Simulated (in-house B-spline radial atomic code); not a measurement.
Spin-orbit splittings of orbital energies (j = l + 1/2 less j = l - 1/2) and ratios of mean radii (lower j over upper j) along the 42-electron series, configuration [Kr] 4d6. Computed with a B-spline radial code for spherical atoms: Dirac-Hartree-Fock, average of the configuration, finite nuclei.

| ion | Z | splitting of 4p (eV) | radius ratio of 4p | splitting of 3d (eV) | radius ratio of 3d | splitting of 4d (eV) | radius ratio of 4d |
| --- | --- | --- | --- | --- | --- | --- | --- |
| Cf56+ | 98 | 415.39 | 0.90457 | 248.64 | 0.95762 | 80.78 | 0.97345 |
| Es57+ | 99 | 440.09 | 0.90209 | 260.8 | 0.95671 | 85.097 | 0.97288 |
| Fm58+ | 100 | 466.09 | 0.89956 | 273.41 | 0.95578 | 89.588 | 0.97231 |
| Md59+ | 101 | 493.46 | 0.89695 | 286.49 | 0.95484 | 94.257 | 0.97172 |
| No60+ | 102 | 522.27 | 0.89428 | 300.04 | 0.95389 | 99.109 | 0.97113 |
| Lr61+ | 103 | 552.58 | 0.89155 | 314.08 | 0.95293 | 104.15 | 0.97053 |
| Rf62+ | 104 | 584.51 | 0.88874 | 328.62 | 0.95196 | 109.38 | 0.96993 |
| Db63+ | 105 | 618.11 | 0.88585 | 343.68 | 0.95097 | 114.82 | 0.96931 |
| Sg64+ | 106 | 653.49 | 0.88289 | 359.26 | 0.94998 | 120.45 | 0.96869 |
| Bh65+ | 107 | 690.75 | 0.87985 | 375.37 | 0.94897 | 126.3 | 0.96806 |
| Hs66+ | 108 | 730 | 0.87672 | 392.04 | 0.94795 | 132.35 | 0.96742 |
| Mt67+ | 109 | 771.29 | 0.87352 | 409.28 | 0.94692 | 138.63 | 0.96678 |
| Ds68+ | 110 | 814.8 | 0.87022 | 427.09 | 0.94588 | 145.14 | 0.96612 |

Task: With what power of Z does the column «splitting of 3d (eV)» change over this range?

Result: A fit of the logarithm of its size against log Z from Z = 98 to 110 has slope 4.68. An unscreened hydrogenic electron would give 4 at low Z; screening makes the apparent power larger near the neutral end, and relativity raises it again at high Z.

Run times: 13 timed runs behind this took 0.54 to 1.1 s of wall time each (median 0.68 s), on one thread (processor not recorded).
